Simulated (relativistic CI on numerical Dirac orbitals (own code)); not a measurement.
**One change at a time: Lr⁶⁷⁺**

Base calculation: Dirac-Coulomb-Breit CI, separate exchange-only KLI orbitals for each configuration, a model potential for QED, unscaled Slater integrals.

Configurations in the expansion (outside the closed core [Ar] 3d10): 4s2.4p6, 4s2.4p5.4d, 4s2.4p5.4f, 4s.4p6.4d, 4s.4p6.4f, 4s2.4p5.5s, 4p6.4d.4f, 4p6.4d2, 4p5.4d3, 4p5.4d2.4f, 4p5.4d2.5s, 4p6.4f2, 4p5.4d.4f2, 4p5.4f3, 4p5.4f2.5s. Double excitations out of closed p, d and f shells are left out; levels of such configurations are missing from the list, as are those of other unlisted configurations, and high levels can miss mixing partners.

Variants: (1) configuration mixing switched off. Shifts of the energy above 4s2.4p6 1S_0, in eV, for the lowest level and the first level of each name with at least 55 % of one term (blank where a level changes its place among those of its configuration and J or its character, or is not in the variant):

```
           Level     Base   Δ(1)
    4s2.4p6 1S_0     0.00   0.00
4s2.4p5.4d 3P°_0   255.71  -0.04
4s2.4p5.4d 3P°_1   265.54  -0.04
4s2.4p5.4d 3F°_4   370.68  +0.27
4s2.4p5.4d 3D°_3   383.30  -0.02
4s2.4p5.4d 1P°_1   411.81  -0.03
 4s2.4p5.4f 3D_1   680.41  +1.39
 4s2.4p5.4f 3D_2   690.02  +0.72
 4s2.4p5.4f 3G_5   719.63  -0.01
 4s2.4p5.4f 3F_4   730.63  -0.01
 4s2.4p5.4f 1D_2   731.38  +0.30
4s2.4p5.4d 3F°_2   832.15  +0.42
  4s.4p6.4d 3D_1  1044.69  -1.32
  4s.4p6.4d 3D_2  1050.25  -0.15
  4s.4p6.4d 3D_3  1150.89  +1.61
  4s.4p6.4d 1D_2  1164.38  +0.36
 4s2.4p5.4f 3G_3  1256.01  -0.06
 4s.4p6.4f 3F°_2  1467.23  -0.40
 4s.4p6.4f 3F°_3  1470.29  -0.09
 4s.4p6.4f 3F°_4  1500.79  -0.14
 4s.4p6.4f 1F°_3  1507.07  +0.05
4s2.4p5.5s 3P°_2  1619.49   0.00
```

At this charge energies of transitions that change n are usually good to better than 1 %, and those within a shell (Δn = 0) to a few per cent.

Ionisation energy from the two ground configurations alone: base 4986.51 eV. The NIST ASD value (theoretical) is 4990 eV.

LS names give the leading component of a level, which can be under half, so a name can repeat, a term be missing and a line seem to break the LS rules.

Of two timed runs behind this, the shorter needed 0.99 s of wall time and the longer 1 s, on one thread of Intel Xeon 6975P-C (Granite Rapids). The hosts were shared with other jobs.
